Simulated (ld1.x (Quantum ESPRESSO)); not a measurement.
**Reading a pseudo-wave (berkelium (Bk))**

Columns: radius, all-electron u(r) and pseudo u(r) of the 6d shell (level -1.61 eV) of berkelium in the configuration [Xe] 4f14 5d10 6s2 5f8.5 6p6 6d0.5 7s2 7p0; LDA (PZ), scalar-relativistic, ultrasoft scheme, ld1.x (Quantum ESPRESSO) 7.5.

```json
{"r (bohr)": "0.188", "all-electron": "-0.0984", "pseudo": "-0.0008"}
{"r (bohr)": "0.375", "all-electron": "-0.0083", "pseudo": "-0.0062"}
{"r (bohr)": "0.562", "all-electron": "0.2203", "pseudo": "-0.0201"}
{"r (bohr)": "0.750", "all-electron": "0.1893", "pseudo": "-0.0455"}
{"r (bohr)": "0.938", "all-electron": "0.0236", "pseudo": "-0.0833"}
{"r (bohr)": "1.125", "all-electron": "-0.1565", "pseudo": "-0.1327"}
{"r (bohr)": "1.312", "all-electron": "-0.3054", "pseudo": "-0.1914"}
{"r (bohr)": "1.500", "all-electron": "-0.4146", "pseudo": "-0.2560"}
{"r (bohr)": "1.688", "all-electron": "-0.4879", "pseudo": "-0.3219"}
{"r (bohr)": "1.875", "all-electron": "-0.5327", "pseudo": "-0.3837"}
{"r (bohr)": "2.062", "all-electron": "-0.5569", "pseudo": "-0.4376"}
{"r (bohr)": "2.250", "all-electron": "-0.5661", "pseudo": "-0.4805"}
{"r (bohr)": "2.438", "all-electron": "-0.5648", "pseudo": "-0.5100"}
{"r (bohr)": "2.625", "all-electron": "-0.5564", "pseudo": "-0.5257"}
{"r (bohr)": "2.812", "all-electron": "-0.5431", "pseudo": "-0.5289"}
{"r (bohr)": "3.000", "all-electron": "-0.5265", "pseudo": "-0.5218"}
{"r (bohr)": "3.188", "all-electron": "-0.5078", "pseudo": "-0.5071"}
{"r (bohr)": "3.375", "all-electron": "-0.4881", "pseudo": "-0.4883"}
{"r (bohr)": "3.562", "all-electron": "-0.4676", "pseudo": "-0.4677"}
{"r (bohr)": "3.750", "all-electron": "-0.4467", "pseudo": "-0.4467"}
{"r (bohr)": "3.938", "all-electron": "-0.4259", "pseudo": "-0.4259"}
{"r (bohr)": "4.125", "all-electron": "-0.4053", "pseudo": "-0.4053"}
{"r (bohr)": "4.312", "all-electron": "-0.3851", "pseudo": "-0.3851"}
{"r (bohr)": "4.500", "all-electron": "-0.3653", "pseudo": "-0.3653"}
{"r (bohr)": "4.688", "all-electron": "-0.3460", "pseudo": "-0.3460"}
{"r (bohr)": "4.875", "all-electron": "-0.3274", "pseudo": "-0.3274"}
```

Question: How many radial nodes do the two functions have?

Answer: The all-electron 6d function has n − l − 1 = 3 (the table is too coarse to show those close to the nucleus); the pseudo-wave has 0, since the states of the same l below it are removed with the core.

Question: At about which radius was the pseudo-wave matched?

Answer: 3.75 bohr. The columns agree to 0.0005 from 3.38 bohr on; several derivatives are matched, so the curves merge somewhat inside the radius.

Question: Is the pseudo-wave norm-conserving?

Answer: No, it belongs to an ultrasoft set: the norm inside the radius is not constrained, and the difference is carried by the augmentation charge.

Timing: the calculation behind this took 13 s (wall time) on one thread (processor not recorded).
